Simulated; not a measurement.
**Molecular dynamics of BF$_{2}$H$_{2}$N**

Input:

```yaml
crystal:
  periodic: [false, false, false]
  atoms:
    - { symbol: B, position_ang: [-0.5112, 0.117, -0.3226] }
    - { symbol: F, position_ang: [-0.1337, 1.2207, 0.8888] }
    - { symbol: "N", position_ang: [0.5536, -0.6262, -0.0607] }
    - { symbol: H, position_ang: [0.6966, 0.3413, 0.8534] }
    - { symbol: F, position_ang: [-1.594, 0.4091, -0.9669] }
    - { symbol: H, position_ang: [0.9888, -1.4619, -0.392] }
magnetization:
  spin_polarized: true
basis:
  gaussian: { orbitals: STO-3G }
hamiltonian:
  xc: b3lyp
  dispersion: d4
md:
  timestep: 0.5
  n_steps: 150
  ensemble: nve
  temperature: 1000.0
  initial_velocities: maxwell_boltzmann
  seed: 277363
```

Run as:

```bash
$ dft run input.yaml --threads 1 --pin off --max-ram 2048MiB --backend cpu --events-out ev --progress --plain --runs-dir out
```

It starts from a rough guess of a transition structure, not a stationary point.

Output, in part (step lines, the closing report, with atoms numbered from 0):

```
md step     0: t =     0.00 fs  T =  1000.0 K  F+E_penalty+E_count = -7526.08885157 eV  E_kin = 0.517040 eV  conserved = -7525.57181158 eV  (23 SCF iters)
[... lines left out ...]
Total energy: -7527.55675048 eV, -276.6326082188 hartree
Atom 0 at    -0.458277     0.340108    -0.203367 Å, force     2.555454     0.268089     5.470628 eV/Å
Atom 1 at    -0.290435     1.327034     0.856710 Å, force    -0.608077    -1.954954    -3.650757 eV/Å
Atom 2 at     0.510562    -0.742590    -0.038801 Å, force     0.754952    -3.310581    -0.492103 eV/Å
Atom 3 at     1.424137    -0.282202     0.126569 Å, force     0.708733    -0.672324     0.732972 eV/Å
Atom 4 at    -1.455963     0.319807    -0.996661 Å, force    -2.332359     0.384090    -1.626021 eV/Å
Atom 5 at     0.644170    -1.934891    -0.082402 Å, force    -1.078704     5.285679    -0.434719 eV/Å
Dipole moment:     0.179692    -0.176301    -0.109007 e Å
```

The steps, from the saved trajectory:

```
time (fs)  T (K)  potential energy less start (eV)  conserved less start (meV/atom)
      0.0   1000                             0.000                             0.00
      2.5    723                             0.143                             0.06
      5.0    843                             0.083                             0.26
      7.5   1686                            -0.355                            -0.11
     10.0   2352                            -0.702                            -0.48
     12.5   3720                            -1.410                            -0.66
     15.0   3895                            -1.500                            -0.61
     17.5   2562                            -0.805                             0.44
     20.0   3865                            -1.493                            -1.86
     22.5   3629                            -1.357                             0.44
     25.0   4480                            -1.803                            -0.64
     27.5   3556                            -1.319                             0.42
     30.0   4061                            -1.594                            -1.79
     32.5   4891                            -2.026                            -2.31
     35.0   4469                            -1.794                             0.05
     37.5   4262                            -1.690                            -0.59
     40.0   2693                            -0.870                             0.90
     42.5   2955                            -1.019                            -1.37
     45.0   1908                            -0.467                             0.39
     47.5   3062                            -1.074                            -1.30
     50.0   3459                            -1.274                            -0.41
     52.5   3120                            -1.097                            -0.19
     55.0   2498                            -0.774                             0.10
     57.5   2706                            -0.889                            -1.10
     60.0   2980                            -1.034                            -1.76
     62.5   2859                            -0.959                             0.28
     65.0   4045                            -1.577                            -0.48
     67.5   4470                            -1.793                             0.27
     70.0   4585                            -1.862                            -1.49
     72.5   3640                            -1.369                            -0.68
     75.0   3832                            -1.468                            -0.62
```

The run went to its last step. The conserved energy stayed within 2.4 meV per atom of its start (net change -0.62 meV per atom), so the integration is sound. The system heated up, since it started high on the potential surface and ran downhill. A run of 0.075 ps of so small a system gives no equilibrium averages. The orbitals stay closed-shell, which can raise the energy where a bond breaks towards radicals; this wasn't checked here. Limits of this set-up: minimal basis.

The step under study would form F2–H4 and break B1–F2, N3–H4. These pairs go: F2–H4 1.21 → 2.46 Å, B1–F2 1.68 → 1.46 Å, N3–H4 1.34 → 1.04 Å. In the last frame they stand as before the step (other bonds may differ from the relaxed reactants and products). It ends as one piece, BF2H2N. Pairs count as bonded within 1.25 times the sum of covalent radii (0.12 Å more for H–H).

Last frame:

```xyz
6
Properties=species:S:1:pos:R:3
B -0.458 0.340 -0.203
F -0.290 1.327 0.857
N 0.511 -0.743 -0.039
H 1.424 -0.282 0.127
F -1.456 0.320 -0.997
H 0.644 -1.935 -0.082
```

The run took 2.7 min on 1 thread of Arm Neoverse V2, on a shared host, peak memory 0.09 GiB.
